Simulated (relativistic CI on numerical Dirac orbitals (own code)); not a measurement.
Radial Dirac CI calculation of Rg²⁺.

Command:

```sh
python run_levels.py task.json out
```

Input:

```
atom Rg  Z=111  charge=2  electrons=109
nucleus A=282  rms_radius_fm=6.0522
hamiltonian dirac-coulomb  breit=off  qed=on  c_scale=1
orbitals kli  potential=per-configuration
slater_scale 1
correlation none
mixing on
grid step=0.0125 r_max=107.9
scf mixing=0.9 start=green max_iterations=150 tolerance=2e-08 node_fill=0.05
configurations
  [Rn] 5f14 6d7 7s2
end
```

Output:

```
SCF 1: [Rn] 5f14 6d7 7s2
 iter      energy (Ha)   residual   last orbital (Ha)
    1    -46102.185058   3.33e+00     -2.03779
    2    -46005.709434   5.78e+00     -0.78438
    3    -46167.373143   9.01e-01     -2.05863
    4    -46168.262821   7.95e-01     -1.62654
    5    -46169.274569   3.89e-01     -1.38384
    6    -46169.436224   2.34e-01     -1.27004
    7    -46169.504953   7.41e-02     -1.16986
    8    -46169.506264   5.56e-02     -1.15908
    9    -46169.503212   4.92e-02     -1.12423
   10    -46169.503139   4.95e-02     -1.12393
   11    -46169.503163   4.94e-02     -1.12405
   12    -46169.503242   5.08e-02     -1.12087
   13    -46169.503165   5.01e-02     -1.12283
   14    -46169.503663   3.79e-02     -1.14461
   15    -46169.503654   6.48e-03     -1.23666
   16    -46169.503676   1.32e-05     -1.22291
   17    -46169.503669   3.58e-06     -1.22294
   18    -46169.503671   5.21e-08     -1.22294
   19    -46169.503671   8.54e-09     -1.22294
orbital energies (Ha): 5f5/2 -3.5274  5f7/2 -3.3164  6s -5.6969  6p1/2 -4.3439  6p3/2 -2.8617  7s -1.2229  6d3/2 -1.3325  6d5/2 -1.2127
configuration averages (Ha): Dirac-Coulomb, Breit, QED
  6d7                         -46169.503671    0.000000   55.068643
levels: no., configuration, term, J, E (cm-1), weight
   1 6d7                    4F   9/2              0.0  0.73
   2 6d7                    2P   3/2          10977.4  0.47
   3 6d7                    2D   5/2          14320.8  0.42
   4 6d7                    4F   7/2          19046.7  0.92
   5 6d7                    4F   3/2          26928.2  0.44
   6 6d7                    2G   9/2          27336.5  0.43
   7 6d7                    4P   5/2          28397.0  0.63
   8 6d7                    4P   1/2          31418.1  0.59
   9 6d7                    2H   11/2         34403.9  1.00
  10 6d7                    2G   7/2          37539.6  0.68
  11 6d7                    2F   5/2          44693.8  0.78
  12 6d7                    2D   5/2          47767.3  0.53
  13 6d7                    4P   3/2          48376.9  0.37
  14 6d7                    2P   1/2          54553.6  0.59
lowest total energy -46114.607123 Ha
end: converged
```

Against the reference input this run has: Breit term off, SCF mixing 0.9. The reference run ends at -46037.734292 Ha with Breit and QED terms.

With so few configurations and no correlation, terms lie too far apart (by 10 to 50 % or more near neutrality), their order can be wrong, and levels of other configurations are missing. Terms and fine structure of an open d or f shell near neutrality can be off by tens of per cent either way.
